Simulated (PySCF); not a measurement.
Isomers of C10H12O. The calculation used PBE0-D3(BJ)/def2-SVP geometry optimisation, gas phase (PySCF). Energies are electronic, without zero-point or thermal terms, for one conformer each. No frequencies were run at this level. Point groups hold within 0.08 Å.

Question: Rank from lowest to highest electronic energy at this level (kcal/mol).
A. `[CH3:1][CH:2]([CH3:3])[c:4]1[cH:5][cH:6][c:7]([CH:8]=[O:9])[cH:10][cH:11]1` with C1–C2–C4–C5 63°, C6–C7–C8–O9 180°
B. `[CH3:1][O:2][c:3]1[c:4]([CH3:5])[cH:6][cH:7][c:8]2[c:9]1[CH2:10][CH2:11]2` with C1–O2–C3–C4 -179°
C. `[CH2:1]=[C:2]([c:3]1[cH:4][cH:5][cH:6][cH:7][cH:8]1)[C@H:9]([CH3:10])[OH:11]` with C1–C2–C3–C4 -43°, C1–C2–C9–C10 125°, C2–C9–O11–H 70°
D. `[CH3:1][CH2:2][CH2:3][C:4](=[O:5])[c:6]1[cH:7][cH:8][cH:9][cH:10][cH:11]1` with C1–C2–C3–C4 180°, C2–C3–C4–O5 0°, C3–C4–C6–C7 -179°
E. `[CH3:1][CH2:2][CH2:3][c:4]1[cH:5][cH:6][c:7]([CH:8]=[O:9])[cH:10][cH:11]1` with C1–C2–C3–C4 -64°, C2–C3–C4–C5 99°, C6–C7–C8–O9 180° (4-propylbenzaldehyde)

Answer: D (0.0), E (3.0), A (3.1), C (19.7), B (28.7).

As drawn, the lowest has a C=O bond, which the highest lacks; the highest has a four-membered ring, which the lowest lacks. Neighbours under 2.5 kcal/mol apart (CCCc1ccc(C=O)cc1 and CC(C)c1ccc(C=O)cc1) can change places with a better method, another conformer or zero-point energy.

```json
{"SMILES": "CCCC(=O)c1ccccc1", "E (Eh)": "-462.66493", "E rel (kcal/mol)": "0.0", "dipole (D)": "2.72", "point group": "Cs", "A, B, C (MHz)": "2903, 547.1, 464.3"}
{"SMILES": "CCCc1ccc(C=O)cc1", "E (Eh)": "-462.66016", "E rel (kcal/mol)": "3.0", "dipole (D)": "3.71", "point group": "C1", "A, B, C (MHz)": "2845, 539.9, 512.3"}
{"SMILES": "CC(C)c1ccc(C=O)cc1", "E (Eh)": "-462.66001", "E rel (kcal/mol)": "3.1", "dipole (D)": "3.79", "point group": "Cs", "A, B, C (MHz)": "3187, 539.9, 512.9"}
{"SMILES": "C=C(c1ccccc1)[C@H](C)O", "E (Eh)": "-462.63346", "E rel (kcal/mol)": "19.7", "dipole (D)": "1.57", "point group": "C1", "A, B, C (MHz)": "2374, 684.6, 608.2"}
{"SMILES": "COc1c(C)ccc2c1CC2", "E (Eh)": "-462.61916", "E rel (kcal/mol)": "28.7", "dipole (D)": "1.67", "point group": "Cs", "A, B, C (MHz)": "1493, 1187, 672.7"}
```

Q: As an exercise, what shares would exp(−E/RT) give at 2000 K from these electronic energies alone (no entropy, no degeneracies)?

A: RT = 3.974 kcal/mol: CCCC(=O)c1ccccc1 51.6 %, CCCc1ccc(C=O)cc1 24.3 %, CC(C)c1ccc(C=O)cc1 23.7 %, C=C(c1ccccc1)[C@H](C)O 0.4 %, COc1c(C)ccc2c1CC2 under 0.1 %.

Timing: 5 timed runs behind this (PBE0-D3(BJ)/def2-SVP geometry optimisation; inputs of 23 atoms) needed 2.3 to 3.6 min of wall time each (median 3.3 min), on one thread of Arm Neoverse V1 or Intel Xeon Platinum 8488C (where recorded). Some hosts were shared, so the times are rough.
